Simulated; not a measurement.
All-electron atom: Rn XXVIII in [Kr] 4d10 4f13 (the NIST ground configuration). Method: Dirac Kohn-Sham, PBE, spin-unpolarised, spherical densities, finite nucleus; open shells fill j = l - 1/2 first; Fermi nuclear charge, rms radius 5.6915 fm; computed with a radial shooting solver on a logarithmic mesh with Libxc functionals.

Unscreened Slater integrals over Kohn-Sham orbitals (eV). Large and small components are both included. Empty in this configuration: 5s1/2.

integral          value
F0(4f7/2,4f7/2)  64.203
F2(4f7/2,4f7/2)  33.310
F4(4f7/2,4f7/2)  21.556
F6(4f7/2,4f7/2)  15.711
F0(4f7/2,4f5/2)  64.583
F2(4f7/2,4f5/2)  33.462
F4(4f7/2,4f5/2)  21.644
G2(4f7/2,4f5/2)  33.207
G4(4f7/2,4f5/2)  21.487
G6(4f7/2,4f5/2)  15.660
F0(4f7/2,4d5/2)  62.841
F2(4f7/2,4d5/2)  31.381
F4(4f7/2,4d5/2)  20.374
G1(4f7/2,4d5/2)  34.245
G3(4f7/2,4d5/2)  22.855
G5(4f7/2,4d5/2)  16.560
F0(4f7/2,4d3/2)  63.681
F2(4f7/2,4d3/2)  31.898
G3(4f7/2,4d3/2)  23.350
G5(4f7/2,4d3/2)  16.882
F0(4f7/2,5s1/2)  42.544
G3(4f7/2,5s1/2)  5.1474
F0(4f5/2,4f5/2)  64.972
F2(4f5/2,4f5/2)  33.624
F4(4f5/2,4f5/2)  21.741
F0(4f5/2,4d5/2)  63.186
F2(4f5/2,4d5/2)  31.427
F4(4f5/2,4d5/2)  20.365
G1(4f5/2,4d5/2)  34.016
G3(4f5/2,4d5/2)  22.716
G5(4f5/2,4d5/2)  16.462
F0(4f5/2,4d3/2)  64.043
F2(4f5/2,4d3/2)  31.963
G1(4f5/2,4d3/2)  35.253
G3(4f5/2,4d3/2)  23.419
F0(4f5/2,5s1/2)  42.647
G3(4f5/2,5s1/2)  5.0492
F0(4d5/2,4d5/2)  62.401
F2(4d5/2,4d5/2)  31.863
F4(4d5/2,4d5/2)  21.531
F0(4d5/2,4d3/2)  63.183
F2(4d5/2,4d3/2)  32.180
G2(4d5/2,4d3/2)  31.994
G4(4d5/2,4d3/2)  21.625
F0(4d5/2,5s1/2)  42.421
G2(4d5/2,5s1/2)  5.1252
F0(4d3/2,4d3/2)  64.008
F2(4d3/2,4d3/2)  32.566
F0(4d3/2,5s1/2)  42.641
G2(4d3/2,5s1/2)  4.8771
F0(5s1/2,5s1/2)  35.621

Run time: the calculation behind this took 0.12 s of wall time on one thread (processor not recorded).
